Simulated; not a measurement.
`C=[CH][Sn]([F])([F])[CH]=C`, one more setting.

```yaml
crystal:
  periodic: [false, false, false]
  atoms:
    - {symbol: C, position_ang: [1.683195, 0.036100, 1.461528]}
    - {symbol: C, position_ang: [1.128184, 1.114594, 0.922338]}
    - {symbol: Sn, position_ang: [-0.094831, 0.995626, -0.785493]}
    - {symbol: F, position_ang: [-1.294894, 2.488475, -0.710500]}
    - {symbol: F, position_ang: [0.917004, 1.408553, -2.360309]}
    - {symbol: C, position_ang: [-1.154597, -0.775581, -1.193133]}
    - {symbol: C, position_ang: [-1.530849, -1.604206, -0.226850]}
    - {symbol: H, position_ang: [2.314546, 0.103613, 2.343940]}
    - {symbol: H, position_ang: [1.547379, -0.961589, 1.053464]}
    - {symbol: H, position_ang: [1.290116, 2.094576, 1.361419]}
    - {symbol: H, position_ang: [-1.382594, -1.000864, -2.230749]}
    - {symbol: H, position_ang: [-2.078278, -2.517973, -0.444045]}
    - {symbol: H, position_ang: [-1.323979, -1.416123, 0.822990]}
basis:
  gaussian: {orbitals: def2-TZVPD, fitting: {mean_field: cc-pVTZ-jkfit}}
hamiltonian: {xc: {name: wB97X-V}}
accuracy: high
scf: {lower_state_search: light}
```

```sh
$ dft run in.yaml --threads 4 --pin off --events-out ev --progress --plain --max-ram 11315MiB
```

It prints (some lines left out):

```
Functional definition: wB97X-V
Error: <dir> the basis set cc-pVTZ-JKFIT has no functions for Sn
```

Run time 0.2 s (4 threads of an AMD EPYC 7R43 on a shared host); peak host memory 0.07 GiB.
